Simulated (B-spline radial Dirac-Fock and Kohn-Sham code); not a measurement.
**Photoelectron lines of Lr⁺ at 1120 eV**

System: lawrencium as Lr⁺, configuration [Rn] 5f14 7s2.

Calculated with a radial finite-basis atomic code, using Dirac-Hartree-Slater photoionisation with all multipoles and Dirac-Fock thresholds. The asymmetry parameter β is from the dipole term alone. Kinetic energies are from the vacuum level.

The last column is dσ/dΩ = σ/(4π) · [1 + β P₂(cos θ)] at θ = 0° from the polarisation vector of linearly polarised light.

```
subshell  electrons  binding (eV)  kinetic (eV)  σ (kb)     β  dσ/dΩ (kb/sr)
   4f5/2          6         693.7         426.3     993  0.44            114
   4f7/2          8         672.3         447.7    1300  0.49            153
      5s          2         533.5         586.5    16.7  0.82           2.43
   5p1/2          2         442.9         677.1    11.1  0.28           1.12
   5p3/2          4         326.6         793.4    65.0  0.71           8.82
   5d3/2          4         193.2         926.8    65.5  0.47           7.65
   5d5/2          6         175.9         944.1     103  0.97           16.1
   5f5/2          6         25.84        1094.2    96.3  0.89           14.5
   5f7/2          8         23.28        1096.7     122  0.93           18.8
      6s          2         88.72        1031.3    4.08  1.06          0.668
   6p1/2          2         58.51        1061.5    2.43  0.65          0.320
   6p3/2          4         39.01        1081.0    10.2  0.90           1.54
      7s          2         13.09        1106.9   0.452  1.09         0.0752
```

Branching ratios of the spin-orbit partners (statistical value in brackets): 4f 1.31 (1.33), 5p 5.87 (2.00), 5d 1.57 (1.50), 5f 1.26 (1.33), 6p 4.21 (2.00).

Run: 10 s of CPU time on 1 thread of Intel(R) Xeon(R) Platinum 8259CL CPU @ 2.50GHz (shared host), peak memory 0.52 GiB.
